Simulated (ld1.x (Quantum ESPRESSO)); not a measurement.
Po (Z = 84): PAW pseudisation with PBE, scalar-relativistic reference atom.

Input for ld1.x (Quantum ESPRESSO) 7.5:

```
&input
   title='Po', zed=84., rel=1, dft='PBE', iswitch=3,
   config='[Xe] 4f14 5d10 6s1.5 6p4.5',
   nld=3, rlderiv=2.30, eminld=-15.0, emaxld=5.0, deld=0.04
 /
 &inputp
   pseudotype=3, lpaw=.true., tm=.true., lloc=-1, rcloc=1.30,
   nlcc=.true., rcore=0.90,
   which_augfun='PSQ', rmatch_augfun_nc=.true.,
   file_pseudopw='Po.UPF', file_wfcaegen='ae.wfc', file_wfcncgen='nc.wfc', file_beta='beta', file_chi='chi', file_wfcusgen='us.wfc'
 /
6
5S  1  0   2.00   0.00  1.05  1.25  0.0
6S  2  0   1.50   0.00  1.05  1.25  0.0
5P  2  1   6.00   0.00  1.35  1.75  0.0
6P  3  1   4.50   0.00  1.35  1.75  0.0
5D  3  2  10.00   0.00  1.55  2.10  0.0
5D  3  2   0.00   1.10  1.55  2.10  0.0
 &test
   configts(1)='5s2 5p6 5d10 6s1.5 6p4.5'
 /
```

Command:

```bash
ld1.x < Po.in > Po.out
```

Output (shortened: banner, matrices, multipoles, cross overlaps and the repeated all-electron block are left out):

```
[... start of the log left out ...]
     s(6S/6S) =  1.000000  <r> =   2.0445  <r2> =    4.7200  r(max) =   1.7890
     s(6P/6P) =  1.000000  <r> =   2.7861  <r2> =    8.9470  r(max) =   2.2972

     ------------------------ End of All-electron run ------------------------

     --------------------- Generating PAW atomic setup --------------------

      Generating local potential from pseudized AE potential:
      Matching radius rcloc =   1.3000

      Local pseudo, rcloc= 1.309 Estimated cut-off energy=    14.69 Ry

      Computing core charge for nlcc:

       r > 0.91 : true rho core
       r < 0.91 : rho core = a sin(br)/r    a=   8.74  b=   3.07

      Integrated core pseudo-charge :   3.11
      Wfc-us  5S rcutus= 1.245  Estimated cut-off energy=    35.80 Ry
      Wfc-us  6S rcutus= 1.245  Estimated cut-off energy=    71.32 Ry
      Wfc-us  5P rcutus= 1.767  Estimated cut-off energy=    28.87 Ry
      Wfc-us  6P rcutus= 1.767  Estimated cut-off energy=    22.13 Ry
      Wfc-us  5D rcutus= 2.105  Estimated cut-off energy=    27.84 Ry
      Wfc-us  5D rcutus= 2.105  Estimated cut-off energy=    23.04 Ry

     Required augmentation: PSQ   radius:    2.100000

     Q pseudized with Bessel functions
     Expected ecutrho=     321.1331 due to l1=  0   l2=  2

 %%%%%%%%%%%%%%%%%%%%%%%%%%%%%%%%%%%%%%%%%%%%%%%%%%%%%%%%%%%%%%%%%%%%%%%%%%%%%%
     Error in routine new_paw_hamiltonian (1):
     negative rho
 %%%%%%%%%%%%%%%%%%%%%%%%%%%%%%%%%%%%%%%%%%%%%%%%%%%%%%%%%%%%%%%%%%%%%%%%%%%%%%

     stopping ...
```

The run stopped because the spherical valence density built from the smooth waves and the augmentation charge turned negative at some radius.

The run took about 0.2 s on one core of a shared server CPU.
